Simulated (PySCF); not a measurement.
Compound: C₃H₁₂OSi₂.
SMILES with atom numbers: `[CH3:1][O:2][CH2:3][CH:4]([SiH3:5])[SiH3:6]` (hydrogens: H7, H8, H9 on C1; H10, H11 on C3; H12 on C4; H13, H14, H15 on Si5; H16, H17, H18 on Si6)

A PySCF run (density fitting, gas phase, GFN2-xTB geometry) gave HOMO -6.20 eV, LUMO -0.16 eV, dipole 1.85 D.

Question: Which of these levels was it?
A. PBE0/pcSseg-1
B. revPBE/6-311+G(2d,p)
C. PW91/STO-3G
D. HSE06/pcseg-1
E. OPBE/def2-SVPD

Answer: E. It is OPBE/def2-SVPD. All candidates on this geometry:

```
                             level and settings                                            kind  basis functions  SCF cycles     E (Eh)  HOMO (eV)  LUMO (eV)  dipole (D)
revPBE/6-311+G(2d,p), energy threshold 1e-08 Eh                                             GGA              250          10  -775.6023      -6.17      -0.56        1.85
                                 OPBE/def2-SVPD                                             GGA              227          14  -775.2349      -6.20      -0.16        1.85
                                  HSE06/pcseg-1  screened hybrid, exact exchange at short range              152          13  -775.2220      -7.31       0.24        1.95
                                  PBE0/pcSseg-1                                   global hybrid              176          13  -775.1973      -7.71       0.67        1.97
                                    PW91/STO-3G                                             GGA               50          12  -766.4012      -2.29       6.17        1.02
```

The nearest other candidate, by the summed differences of HOMO and LUMO, is revPBE/6-311+G(2d,p): its HOMO differs by +0.03 eV and its LUMO by -0.40 eV. Cycle counts include a coarse-grid stage where the run had one. All basis functions are spherical, in the Pople sets too.

The values belong to the conformer `[CH3:1][O:2][CH2:3][CH:4]([SiH3:5])[SiH3:6]`: C1–O2–C3–C4 172°, O2–C3–C4–Si5 -36°.

Wall-clock times with 18 atoms in the input: PW91/STO-3G NMR shielding, 7.5 s; PBE0/pcSseg-1 NMR shielding, 27 s; HSE06/pcseg-1 NMR shielding, 32 s; OPBE/def2-SVPD NMR shielding, 44 s; revPBE/6-311+G(2d,p) NMR shielding, 45 s. They ran on one thread of Arm Neoverse V1 or Arm Neoverse V2. Each time covers all that its run computed. The hosts were shared, so the times are rough.
